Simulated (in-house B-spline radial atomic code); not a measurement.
Orbital energies and mean radii along the 70-electron series, configuration [Xe] 4f14 5d2. The effective charge is n√(-2ε), a non-relativistic measure. Computed with an all-electron radial atomic-structure program (B-spline basis): Dirac-Hartree-Fock, average of the configuration, finite nuclei.

For ions that NIST doesn't list, the configuration is carried over from the isoelectronic series.

```json
{"ion": "Cn42+", "Z": "112", "energy of 5p1/2 (Eh)": "-74.039", "mean radius of 5p1/2 (bohr)": "0.43494", "energy of 4f5/2 (Eh)": "-91.272", "mean radius of 4f5/2 (bohr)": "0.24347", "energy of 5d5/2 (Eh)": "-56.6", "mean radius of 5d5/2 (bohr)": "0.5209", "effective charge of 5p1/2": "60.844"}
{"ion": "Fl44+", "Z": "114", "energy of 5p1/2 (Eh)": "-80.324", "mean radius of 5p1/2 (bohr)": "0.41899", "energy of 4f5/2 (Eh)": "-98.473", "mean radius of 4f5/2 (bohr)": "0.23659", "energy of 5d5/2 (Eh)": "-61.166", "mean radius of 5d5/2 (bohr)": "0.50449", "effective charge of 5p1/2": "63.374"}
{"ion": "Mc45+", "Z": "115", "energy of 5p1/2 (Eh)": "-83.592", "mean radius of 5p1/2 (bohr)": "0.41129", "energy of 4f5/2 (Eh)": "-102.17", "mean radius of 4f5/2 (bohr)": "0.2333", "energy of 5d5/2 (Eh)": "-63.51", "mean radius of 5d5/2 (bohr)": "0.49668", "effective charge of 5p1/2": "64.65"}
{"ion": "Lv46+", "Z": "116", "energy of 5p1/2 (Eh)": "-86.946", "mean radius of 5p1/2 (bohr)": "0.40377", "energy of 4f5/2 (Eh)": "-105.92", "mean radius of 4f5/2 (bohr)": "0.23009", "energy of 5d5/2 (Eh)": "-65.896", "mean radius of 5d5/2 (bohr)": "0.48912", "effective charge of 5p1/2": "65.934"}
{"ion": "Ts47+", "Z": "117", "energy of 5p1/2 (Eh)": "-90.389", "mean radius of 5p1/2 (bohr)": "0.3964", "energy of 4f5/2 (Eh)": "-109.74", "mean radius of 4f5/2 (bohr)": "0.22698", "energy of 5d5/2 (Eh)": "-68.323", "mean radius of 5d5/2 (bohr)": "0.48179", "effective charge of 5p1/2": "67.227"}
{"ion": "Og48+", "Z": "118", "energy of 5p1/2 (Eh)": "-93.925", "mean radius of 5p1/2 (bohr)": "0.38919", "energy of 4f5/2 (Eh)": "-113.63", "mean radius of 4f5/2 (bohr)": "0.22395", "energy of 5d5/2 (Eh)": "-70.79", "mean radius of 5d5/2 (bohr)": "0.47468", "effective charge of 5p1/2": "68.529"}
```

(1) How does the screening of 5p1/2 change?

## Answers

(1) Z less the effective charge goes from 51.16 at Z = 112 to 49.47 at Z = 118.

Cost: 6 timed runs behind this took 0.9 to 1.3 s of wall time each (median 1.1 s), on one thread (processor not recorded).
